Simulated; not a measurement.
Reactions of CH₂BFO (`O=CBF`).

Gas-phase electronic energies from the program, PBE0-D4/def2-TZVP geometries. CBS: MP2 limit from def2 TZ/QZ plus the TZ coupled-cluster correction, frozen cores. This one scheme is used for every species. def2 core potentials past Kr. For Sb, Se, Sn outer-core shells are correlated without core-valence functions, which leaves a few kJ/mol of doubt a bond. Scalar relativity is left out up to krypton. One conformer a species, not always the lowest.

**Question.** Order these by ΔE at CCSD(T)/CBS, lowest first. (Estimate.)
A. `O=CBF` + CH₃OH → `COBC=O` + H–F
B. `O=CBF` + `Cl[SiH](Cl)Cl` → `FB[Si](Cl)(Cl)Cl` + `C=O`
C. `O=CBF` + H₂Se → `FB[SeH]` + `C=O`
D. `O=CBF` + `N[CH2][SnH3]` → `FBN[CH2][SnH3]` + `C=O`
E. `O=CBF` + `N=CO` → `O/C=N/BF` + `C=O`
F. `O=CBF` + `[NH2][SbH2]` → `O=C[NH][SbH2]` + `BF`

**Answer.** D (-154.7 kJ/mol), E (-99.4 kJ/mol), C (-84.0 kJ/mol), F (-72.6 kJ/mol), A (-19.3 kJ/mol), B (+15.7 kJ/mol).

Largest T1 diagnostic: 0.017, for `O=C[NH][SbH2]`.

Wall-clock times of runs on species here: PBE0-D4/def2-TZVP vibrational analysis (16 runs), 1.2 s to 3.5 min each. They ran on 2 to 4 threads of various AMD EPYC, Arm Neoverse and Intel Xeon processors (where recorded). Some shared hosts; development build.
